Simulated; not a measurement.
`BC[SiH3]` + `C=C=C=O` → `O=C=C=C[SiH3]` + `BC` at 700 K and 1 bar (formal exchange of groups at the Si–C bond).

Program: an electronic-structure code. Geometries: PBE0-D4/def2-TZVP. ΔE: electronic, gas phase. CCSD(T)/CBS adds triple-zeta CCSD(T) − MP2 to the extrapolated MP2 energy (def2 sets, frozen cores). This one scheme is used for every species.

```csv
species,CCSD(T)/CBS energy (Eh),H − E (kJ/mol),S (J/(mol·K))
`BC[SiH3]`,-356.11784,256.7,404.7
`C=C=C=O`,-190.43553,144.2,340.0
`O=C=C=C[SiH3]`,-480.71546,210.1,439.8
`BC`,-65.83255,189.6,311.0
```

H − E and S are ideal-gas, rigid-rotor, harmonic terms from PBE0-D4/def2-TZVP. 1 Eh = 2625.50 kJ/mol, R = 8.31446 J/(mol·K).

Question: By hand: ΔE, ΔH, ΔS and ΔG.

Answer: ΔE = (-480.71546) + (-65.83255) − (-356.11784) − (-190.43553) = 0.00536 Eh = 14.1 kJ/mol. Δ(H − E) = 210.1 + 189.6 − 256.7 − 144.2 = -1.2, so ΔH = 12.9 kJ/mol. ΔS = 439.8 + 311.0 − 404.7 − 340.0 = 6.1 J/(mol·K). ΔG = 12.9 − 700 × (6.1)/1000 = 8.6 kJ/mol.

Question: By hand: the equilibrium constant, and the temperature at which ΔG would vanish if ΔH and ΔS stayed fixed.

Answer: log₁₀ K = −ΔG/(RT ln 10) = -0.6. ΔG = 0 at ΔH/ΔS = 2115 K, though so small a ΔS makes that figure unsure.

The number of gas molecules stays the same, so ΔS is small and ΔH decides. A doubt of 5 kJ/mol in ΔE shifts log₁₀ K by 0.4 here. These are equilibria of isolated gas molecules and say nothing of rates. Largest T1 diagnostic: 0.018 (customary marks: 0.02 for closed shells, 0.045 for open ones).

Wall times of runs on species here (6 to 10 atoms): PBE0-D4/def2-TZVP relaxation (4 runs), 12 to 37 s each; PBE0-D4/def2-TZVP vibrational analysis (4 runs), 38 s to 2.6 min each. They ran on 2 threads of various AMD EPYC and Arm Neoverse processors (where recorded). Some hosts were shared with other jobs. The program was a development build.
